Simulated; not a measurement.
Correlation energies from several functionals, in hartree. Species: Fm54+ [Kr] 4d10; He [He]; Cd+ [Kr] 4d10 5s1; Og [Rn] 5f14 6d10 7s2 7p6. Calculated with a radial shooting solver on a logarithmic mesh with Libxc functionals: non-relativistic Kohn-Sham, exchange-only PBE, spin-polarised, spherical densities, point nucleus. Every spin shell is full or empty, so the densities are truly spherical. Functionals are evaluated on that one density, not self-consistently.

functional,Fm54+,He,Cd+,Og
PW92,-5.9190,-0.11146,-4.5050,-12.883
VWN5,-5.9381,-0.11184,-4.5250,-12.931
PZ,-5.9396,-0.11128,-4.5024,-12.904
Wigner,-2.5614,-0.095423,-2.5018,-6.4035
Chachiyo,-5.8836,-0.10843,-4.4449,-12.758
PBE,-2.9607,-0.040731,-2.5071,-7.8542
PBEsol,-3.3619,-0.051265,-2.8374,-8.7193
P86,-3.6834,-0.042670,-2.8381,-8.7810
PW91,-3.3122,-0.044630,-2.7091,-8.3862
AM05,-5.5562,-0.096902,-4.1951,-12.232
TPSS,-2.9638,-0.042051,-2.5078,-7.8486
revTPSS,-2.9798,-0.045168,-2.5376,-7.9033
r2SCAN,-2.9562,-0.037627,-2.5177,-7.9088
B95,-4.1976,-0.041450,-3.0478,-9.8508
Tao-Mo,-2.8836,-0.028394,-2.4209,-7.7178

Cost: 4 timed runs behind this took 0.06 to 0.34 s of wall time each, on one thread (processor not recorded).
